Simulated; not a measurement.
A set of 12 reactions (group exchange), with CCSD(T)/CBS values in kJ/mol:

| reaction | ΔE |
| --- | --- |
| `NBN` + `C1=CC1` → `NBC1C=C1` + NH₃ | 79.6 |
| `[BH2][GaH][SiH3]` + `FC(F)F` → `BC(F)(F)F` + `[SiH3][GaH2]` | 16.9 |
| `C[SiH2][SiH2]Cl` + CH₃NH₂ → `NC[SiH2][SiH2]Cl` + CH₄ | 6.1 |
| `[SiH3]CC[SeH]` + `BOCO` → `OCOB[SeH]` + `CC[SiH3]` | -105.0 |
| `[Cl][SnH]([Cl])[SeH]` + `C[BH][GeH3]` → `C[B]([GeH3])[SeH]` + `[Cl][SnH2][Cl]` | -16.8 |
| `C[SiH2]O` + `OB[NH][AlH2]` → `C[SiH2]B[NH][AlH2]` + `OO` | 586.1 |
| `C[SiH2]O` + `CBCl` → `CB(Cl)[SiH2]O` + CH₄ | 22.3 |
| `OBC(F)Cl` + `F[SiH]([SiH3])Cl` → `OB[Si](F)([SiH3])Cl` + `FCCl` | 29.8 |
| `O[SiH2]OCF` + `BCB` → `BC(B)CF` + `O[SiH2]O` | -26.1 |
| `CC(C)C#N` + `CCC(C)O` → `CCC(O)CC` + `CCC#N` | 6.0 |
| `CO[Si]([SiH3])(Cl)Cl` + `C#CCCS` → `C#CCC[SiH3]` + `CO[Si](S)(Cl)Cl` | -92.7 |
| `ClCCCCl` + `CBN` → `CB(N)CCl` + `CCCl` | -35.3 |

Program: an electronic-structure code. Geometries: PBE0-D4/def2-TZVP. ΔE: electronic, gas phase. CCSD(T)/CBS adds triple-zeta CCSD(T) − MP2 to the extrapolated MP2 energy (def2 sets, frozen cores). This one scheme is used for every species. Functionals use def2-TZVPP. B3LYP here is the variant with VWN-RPA as its local correlation; programs differ in this. Elements past krypton have def2 core potentials. For Ga, Ge, Se, Sn outer-core shells are correlated without core-valence functions, which leaves a few kJ/mol of doubt a bond. Scalar relativity is left out up to krypton. One conformer a species, not always the lowest.

Question: Give the mean, mean absolute and largest difference (level minus CCSD(T)/CBS, kJ/mol) for: PBE0-D4, B3LYP-D4, PBE, r2SCAN, PBE0, HF/def2-TZVPP, CCSD/def2-TZVPP, CCSD(T)/def2-TZVPP, HF/def2-QZVPP, MP2/def2-QZVPP, SCS-MP2/def2-QZVPP, HF/CBS(def2), MP2/CBS(def2), CCSD/CBS(def2). (An estimate is asked.)

Answer: the program gave:
```json
{"level": "PBE0-D4", "mean": "-2.8", "mean absolute": "5.4", "largest": "-24.1"}
{"level": "B3LYP-D4", "mean": "-0.9", "mean absolute": "4.9", "largest": "-16.0"}
{"level": "PBE", "mean": "-4.0", "mean absolute": "7.7", "largest": "-42.5"}
{"level": "r2SCAN", "mean": "-1.2", "mean absolute": "3.7", "largest": "-8.1"}
{"level": "PBE0", "mean": "-1.6", "mean absolute": "4.9", "largest": "-19.8"}
{"level": "HF/def2-TZVPP", "mean": "7.8", "mean absolute": "10.7", "largest": "39.6"}
{"level": "CCSD/def2-TZVPP", "mean": "0.4", "mean absolute": "1.9", "largest": "-6.7"}
{"level": "CCSD(T)/def2-TZVPP", "mean": "-1.0", "mean absolute": "2.1", "largest": "-10.1"}
{"level": "HF/def2-QZVPP", "mean": "8.4", "mean absolute": "11.4", "largest": "43.4"}
{"level": "MP2/def2-QZVPP", "mean": "2.0", "mean absolute": "4.3", "largest": "26.4"}
{"level": "SCS-MP2/def2-QZVPP", "mean": "2.3", "mean absolute": "3.7", "largest": "16.3"}
{"level": "HF/CBS(def2)", "mean": "8.5", "mean absolute": "11.5", "largest": "43.9"}
{"level": "MP2/CBS(def2)", "mean": "2.2", "mean absolute": "4.4", "largest": "28.1"}
{"level": "CCSD/CBS(def2)", "mean": "1.4", "mean absolute": "1.8", "largest": "7.8"}
```

The largest T1 diagnostic in the set is 0.014, for `[BH2][GaH][SiH3]` (customary mark 0.02).

CCSD(T)/CBS is a level of theory with its own doubt, and the functionals carry their triple-zeta basis error, so these figures describe this set and don't rank the functionals.

Wall times of runs on species here (4 to 18 atoms): PBE0-D4/def2-TZVPP single point (46 runs), 0.25 to 19 s each on 2 to 4 threads, plus one NVIDIA H100 GPU for 2 of the runs; B3LYP-D4/def2-TZVPP single point (46 runs), 0.4 to 32 s each on 2 to 4 threads, plus one NVIDIA H100 GPU for 2 of the runs; CCSD(T)/def2-QZVPP single point (7 runs), 4.8 to 44 s each on 2 to 4 threads, plus one NVIDIA H100 GPU for 2 of the runs; PBE0-D4/def2-TZVP relaxation (45 runs), 0.85 s to 2.8 min each on 2 to 4 threads, plus one NVIDIA H100 GPU for 3 of the runs; CCSD(T)/def2-TZVPP single point (46 runs), 0.55 s to 13 min each on 2 to 4 threads, plus one NVIDIA H100 GPU for 4 of the runs; PBE0-D4/def2-TZVP vibrational analysis (34 runs), 1.7 s to 7.8 min each on 2 to 4 threads. They ran on various AMD EPYC, Arm Neoverse and Intel Xeon processors (where recorded). Some hosts and some GPUs were shared, so the times are rough. The program was a development build.
